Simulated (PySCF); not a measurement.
Molfile (atoms numbered from 1):
```
C7H15BO
     RDKit          3D

 24 24  0  0  0  0  0  0  0  0999 V2000
   -1.4825    2.5042   -0.9109 C   0  0  0  0  0  0  0  0  0  0  0  0
   -1.2683    1.3146    0.0025 C   0  0  0  0  0  0  0  0  0  0  0  0
   -2.5795    0.7061    0.4758 C   0  0  0  0  0  0  0  0  0  0  0  0
   -0.5066    0.3726   -0.7290 O   0  0  0  0  0  0  0  0  0  0  0  0
    0.2209   -0.5551    0.0141 C   0  0  1  0  0  0  0  0  0  0  0  0
    0.6910   -1.8647   -0.7116 B   0  0  0  0  0  0  0  0  0  0  0  0
    2.0507   -2.2728   -0.0559 C   0  0  0  0  0  0  0  0  0  0  0  0
    2.2216   -1.3186    1.1369 C   0  0  0  0  0  0  0  0  0  0  0  0
    1.4830   -0.0421    0.7327 C   0  0  0  0  0  0  0  0  0  0  0  0
   -0.5170    2.9337   -1.2141 H   0  0  0  0  0  0  0  0  0  0  0  0
   -2.0763    3.2852   -0.4135 H   0  0  0  0  0  0  0  0  0  0  0  0
   -2.0147    2.1861   -1.8207 H   0  0  0  0  0  0  0  0  0  0  0  0
   -0.6888    1.6468    0.8873 H   0  0  0  0  0  0  0  0  0  0  0  0
   -2.4097   -0.1755    1.1128 H   0  0  0  0  0  0  0  0  0  0  0  0
   -3.1823    0.3904   -0.3899 H   0  0  0  0  0  0  0  0  0  0  0  0
   -3.1624    1.4316    1.0635 H   0  0  0  0  0  0  0  0  0  0  0  0
   -0.4170   -1.0362    0.8083 H   0  0  0  0  0  0  0  0  0  0  0  0
    0.1066   -2.4272   -1.6061 H   0  0  0  0  0  0  0  0  0  0  0  0
    2.7719   -1.9946   -0.8580 H   0  0  0  0  0  0  0  0  0  0  0  0
    2.2423   -3.3375    0.1467 H   0  0  0  0  0  0  0  0  0  0  0  0
    3.2717   -1.1322    1.4125 H   0  0  0  0  0  0  0  0  0  0  0  0
    1.7387   -1.7561    2.0284 H   0  0  0  0  0  0  0  0  0  0  0  0
    2.0805    0.5364    0.0061 H   0  0  0  0  0  0  0  0  0  0  0  0
    1.2785    0.6225    1.5873 H   0  0  0  0  0  0  0  0  0  0  0  0
  1  2  1  0
  2  3  1  0
  2  4  1  0
  4  5  1  0
  5  6  1  0
  6  7  1  0
  7  8  1  0
  8  9  1  0
  9  5  1  0
  1 10  1  0
  1 11  1  0
  1 12  1  0
  2 13  1  0
  3 14  1  0
  3 15  1  0
  3 16  1  0
  5 17  1  1
  6 18  1  0
  7 19  1  0
  7 20  1  0
  8 21  1  0
  8 22  1  0
  9 23  1  0
  9 24  1  0
M  END
```

Geometry: PBE0-D3(BJ)/def2-SVP; GIAO absolute shieldings from PySCF 2.14, gas phase, non-relativistic, averaged over equivalent atoms.

At PBE0/pcSseg-1 (228 basis functions, 86 s wall time on 1 thread of an Arm Neoverse N1, shared host):
```json
{"atoms": "C5", "σ (ppm)": "98.4"}
{"atoms": "C2", "σ (ppm)": "114.8"}
{"atoms": "C7", "σ (ppm)": "151.9"}
{"atoms": "C9", "σ (ppm)": "153.5"}
{"atoms": "C1", "σ (ppm)": "159.2"}
{"atoms": "C8", "σ (ppm)": "160.0"}
{"atoms": "C3", "σ (ppm)": "164.9"}
{"atoms": "O4", "σ (ppm)": "256.8"}
{"atoms": "B6", "σ (ppm)": "13.0"}
{"atoms": "H18", "σ (ppm)": "23.65"}
{"atoms": "H13", "σ (ppm)": "27.85"}
{"atoms": "H17", "σ (ppm)": "28.08"}
{"atoms": "H24", "σ (ppm)": "28.94"}
{"atoms": "H21", "σ (ppm)": "29.31"}
{"atoms": "H20", "σ (ppm)": "29.36"}
{"atoms": "H22", "σ (ppm)": "30.02"}
{"atoms": "H23", "σ (ppm)": "30.08"}
{"atoms": "H10/H11/H12", "σ (ppm)": "30.12"}
{"atoms": "H14/H15/H16", "σ (ppm)": "30.21"}
{"atoms": "H19", "σ (ppm)": "30.66"}
```

Task: Estimate the result of repeating the calculation with KT2/pcSseg-1.

Result: 
```csv
atoms,σ at KT2/pcSseg-1,change
C5,94.5,-3.9
C2,111.2,-3.6
C7,149.6,-2.3
C9,152.3,-1.2
C1,158.2,-1.0
C8,157.8,-2.2
C3,164.0,-0.9
O4,235.7,-21.1
B6,18.2,+5.2
H18,23.62,-0.03
H13,27.54,-0.31
H17,27.63,-0.45
H24,28.69,-0.25
H21,29.10,-0.21
H20,29.11,-0.25
H22,29.87,-0.15
H23,30.06,-0.02
H10/H11/H12,30.03,-0.09
H14/H15/H16,30.11,-0.10
H19,30.50,-0.16
```

The largest change is at O4 (ether oxygen). Cost: 228 basis functions, 110 s wall time on 1 thread of an Arm Neoverse N1, shared host. The order of the carbon signals changes between the two levels.

A carbon bonded to boron is broadened by the quadrupolar boron nucleus and is often missing from a measured spectrum.
